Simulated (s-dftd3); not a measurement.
CNO, charge -1, singlet, at a GFN2-xTB geometry (a state made from the parent by changing its charge); s-dftd3 with D3(bj) for b97d.

Input for s-dftd3:
```
$ s-dftd3 mol.xyz --bj b97d --json dftd3.json --noedisp --grad

# file mol.xyz
3

N     -0.00000000    -0.00000000    -1.24096110
C     -0.00000000    -0.00000000    -0.07274307
O      0.00000000     0.00000000     1.14039827
```

Output, abridged:

```
-----------------------------------
 s i m p l e   D F T - D 3  v1.4.0
-----------------------------------

Rational (Becke-Johnson) damping: b97d-D3(BJ)
---------------------
  s6         1.0000
  s8         2.2609
  s9         0.0000
  a1         0.5545
  a2         3.2297
 alp        14.0000
--------------------

Dispersion energy:      -3.3877982767730E-03 Eh

Gradient norm:           2.9493355317155E-04 Eh/a0
--------------------------------------------------
     #    Z           dE/dx      dE/dy      dE/dz
--------------------------------------------------
     1    7 N     0.000E+00  0.000E+00 -2.087E-04
     2    6 C     0.000E+00  0.000E+00  2.273E-07
     3    8 O     0.000E+00  0.000E+00  2.084E-04
--------------------------------------------------

Virial:
--------------------------------------------------
      component           x          y          z
--------------------------------------------------
          x       0.000E+00  0.000E+00  0.000E+00
          y       0.000E+00  0.000E+00  0.000E+00
          z       0.000E+00  0.000E+00  9.385E-04
--------------------------------------------------

[Info] JSON dump of results written to 'dftd3.json'
```
